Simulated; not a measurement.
C3H8Zn, SMILES `C[CH2][Zn][CH3]`, relaxed with RKS PBE0-D4/def2-TZVP from a PBE-D4/def2-SVP geometry. The force threshold is 0.005 eV/Å; the program also tests the step.

Charge 0, multiplicity 1.

Start:

```xyz
12

C    -0.096    0.542   -2.038
C     0.129   -0.684   -1.140
Zn    0.054   -0.320    0.785
C    -0.017    0.053    2.698
H     0.659    1.337   -1.860
H    -0.039    0.289   -3.120
H    -1.091    1.007   -1.875
H    -0.623   -1.472   -1.371
H     1.116   -1.147   -1.363
H    -0.901    0.672    2.956
H     0.886    0.605    3.035
H    -0.078   -0.882    3.293
```

```json
{"step": "1", "energy (eV)": "-51651.6177", "largest force (eV/Å)": "0.445", "largest move (Å)": "0.000"}
{"step": "2", "energy (eV)": "-51651.6535", "largest force (eV/Å)": "0.160", "largest move (Å)": "0.019"}
{"step": "3", "energy (eV)": "-51651.6568", "largest force (eV/Å)": "0.009", "largest move (Å)": "0.009"}
{"step": "4", "energy (eV)": "-51651.6568", "largest force (eV/Å)": "0.006", "largest move (Å)": "0.002"}
{"step": "5", "energy (eV)": "-51651.6568", "largest force (eV/Å)": "0.002", "largest move (Å)": "0.003"}
```

End:

```xyz
12

C    -0.095    0.540   -2.039
C     0.128   -0.672   -1.134
Zn    0.055   -0.310    0.786
C    -0.017    0.052    2.696
H     0.652    1.320   -1.869
H    -0.042    0.275   -3.101
H    -1.074    0.998   -1.875
H    -0.614   -1.447   -1.359
H     1.100   -1.128   -1.354
H    -0.891    0.657    2.949
H     0.873    0.594    3.028
H    -0.075   -0.877    3.271
```

Run time 10 s (2 threads of an AMD EPYC 7R13 on a shared host and a share of an NVIDIA H100 80 GB); peak host memory 0.86 GiB.
